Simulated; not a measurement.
Job for the program: U-B3LYP/cc-pVTZ on CH8BN (SMILES BC.N), a point of a bond scan (R = 1.312 Å).

Input:
```yaml
crystal:
  periodic: [false, false, false]
  atoms:
    - {symbol: B, position_ang: [0.47150105, 0.47186612, 0.26880009]}
    - {symbol: H, position_ang: [0.88695930, 0.39080059, 1.40556009]}
    - {symbol: H, position_ang: [1.20451910, 1.12622213, -0.44246864]}
    - {symbol: C, position_ang: [-1.08881361, 0.84426994, 0.14887803]}
    - {symbol: H, position_ang: [-1.29804221, 2.05988175, 0.59667655]}
    - {symbol: H, position_ang: [-1.74158437, 0.18676429, 0.73783852]}
    - {symbol: H, position_ang: [-1.46303696, 0.83183889, -0.88315887]}
    - {symbol: N, position_ang: [0.64445688, -1.08099754, -0.31944053]}
    - {symbol: H, position_ang: [0.08363472, -1.73594389, 0.21942665]}
    - {symbol: H, position_ang: [1.61403365, -1.37922830, -0.27151201]}
    - {symbol: H, position_ang: [0.34282354, -1.13570092, -1.28891406]}
basis:
  gaussian:
    orbitals: cc-pVTZ
hamiltonian:
  xc: {name: B3LYP}
magnetization: {spin_polarized: true, initial_magnetization: 0}
```

Output:

```
WARN dft: RAYON_NUM_THREADS=1 ignored (pool sized by the plan → 1); use --threads N
Functional definition: B3LYP
integrals: 0.09 GiB planned
1031 factors; their error is unknown
mean field: 1.11 GiB planned
mean field evaluation 1: about -3324.6416 eV, gradient 4.9e1 eV
mean field evaluation 2: about -3313.9437 eV, gradient 6.5e1 eV
mean field evaluation 4: about -3335.5051 eV, gradient 1.7e0 eV
mean field evaluation 8: about -3335.5211 eV, gradient 1.4e-2 eV
mean field evaluation 16: about -3335.5071 eV, gradient 4.3e-5 eV
mean field -3335.50707984 eV, -122.5776242964 hartree, gradient 4.3e-5 eV, S^2 0.000000; 0 other end points of the search recorded, 0 dependent functions left out
reference -3335.50734007 eV, -122.5776338597 hartree; 13, 13 occupied and 189, 189 virtual orbitals, 1031 factors
Total energy: -3335.50734007 eV, -122.5776338597 hartree
```

The calculation finished and met its thresholds.

Cost: very roughly 12 core-seconds.
